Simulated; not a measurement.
Reaction (formal exchange of groups at the In–C bond): `C[CH2][In]([NH2])[SH]` + `CCC(=O)O` → `[NH2][In]([OH])[SH]` + `CCC(=O)CC`

Computed with an electronic-structure code on PBE0-D4/def2-TZVP structures; ΔE is electronic, products minus reactants. CCSD(T)/CBS is the MP2 limit (def2-TZVPP, def2-QZVPP) plus CCSD(T) − MP2 in def2-TZVPP, frozen cores. Elements past krypton have def2 core potentials. For In outer-core shells are correlated without core-valence functions, which leaves a few kJ/mol of doubt a bond. One conformer a species, not always the lowest.

```json
{"level": "HF/def2-TZVPP", "ΔE (kcal/mol)": "-1.9"}
{"level": "MP2/def2-QZVPP", "ΔE (kcal/mol)": "-1.7"}
```

(1) What does CCSD(T)/CBS give? (Estimate.)

Largest T1 diagnostic among the species: 0.015.

Answers

(1) The calculation gave: -2.5 kcal/mol. The listed levels differ from it by 0.6, 0.8 kcal/mol.

CCSD(T)/CBS has its own doubt, a few kJ/mol and more with outer-core shells, so smaller differences from it don't rank the levels.

Wall times of runs on species here: PBE0-D4/def2-TZVP vibrational analysis (3 runs), 84 s to 2.1 min each. They ran on 2 to 4 threads of various AMD EPYC and Arm Neoverse processors, plus one NVIDIA H100 GPU for one of the runs. Shared hosts and GPUs; development build.
